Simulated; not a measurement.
Numerical settings for neutral mendelevium, [Rn] 5f13 7s2. Calculated with a radial shooting solver on a logarithmic mesh with Libxc functionals: scalar-relativistic Kohn-Sham, PBE, spin-polarised, spherical densities, point nucleus; open shells are filled with parallel spins first (spin-orbit coupling, left out, can overturn this in heavy ions). The defaults (mesh step 0.008 in ln r, mesh end at 40 bohr or more with all orbitals vanishing there, Anderson mixing 0.5 over 9 steps, residual threshold near 1e-9 with the energy settled to 1e-9 hartree or 1e-11 of itself, here a cap of 65 iterations) give E = -35654.011 hartree and 7s at -4.067 eV in 16 iterations. Times are rough (one thread of a shared host). Changes against that run (0 stands for a change within the tolerance of the run):

[
 {"setting": "mesh step in ln r 0.003", "iterations": "16", "converged": "yes", "E (mhartree)": "0", "e(7s) (meV)": "0", "CPU (s)": "1.1"},
 {"setting": "mesh step in ln r 0.2", "iterations": "4", "converged": "no", "E (mhartree)": "diverged", "e(7s) (meV)": "-", "CPU (s)": "0.01"},
 {"setting": "mesh step in ln r 0.12", "iterations": "4", "converged": "no", "E (mhartree)": "diverged", "e(7s) (meV)": "-", "CPU (s)": "0.02"},
 {"setting": "mesh end (bohr) 5", "iterations": "15", "converged": "level above zero", "E (mhartree)": "+229", "e(7s) (meV)": "+4.81e+03", "CPU (s)": "0.33"},
 {"setting": "mesh end (bohr) 3", "iterations": "14", "converged": "level above zero", "E (mhartree)": "+3.17e+03", "e(7s) (meV)": "+3.98e+04", "CPU (s)": "0.31"},
 {"setting": "residual threshold 1e-16", "iterations": "65", "converged": "no", "E (mhartree)": "0", "e(7s) (meV)": "0", "CPU (s)": "0.74"},
 {"setting": "residual threshold 0.1", "iterations": "10", "converged": "yes", "E (mhartree)": "+0.00279", "e(7s) (meV)": "-1.59", "CPU (s)": "0.3"},
 {"setting": "mixing 1", "iterations": "19", "converged": "yes", "E (mhartree)": "0", "e(7s) (meV)": "0", "CPU (s)": "0.51"},
 {"setting": "linear mixing, mixing 0.8", "iterations": "65", "converged": "no", "E (mhartree)": "+4.55e+04", "e(7s) (meV)": "-9.95e+04", "CPU (s)": "3.1"},
 {"setting": "linear mixing, mixing 0.5", "iterations": "53", "converged": "yes", "E (mhartree)": "0", "e(7s) (meV)": "0", "CPU (s)": "1.1"},
 {"setting": "mixing history 20", "iterations": "19", "converged": "yes", "E (mhartree)": "0", "e(7s) (meV)": "0", "CPU (s)": "0.46"},
 {"setting": "iteration cap 2", "iterations": "2", "converged": "no", "E (mhartree)": "-1.67e+03", "e(7s) (meV)": "-4.2e+03", "CPU (s)": "0.09"}
]

Settled on a wrong energy, with an occupied level pushed above zero by the early mesh end: mesh end (bohr) 5 (+0.229 hartree); mesh end (bohr) 3 (+3.17 hartree). Apart from these: no run marked as converged misses the energy by more than 1 mhartree. A mesh that ends early acts as a hard wall.

Hardware used for the timed runs behind this: one thread of Arm Neoverse V2. The machines were shared with other jobs.
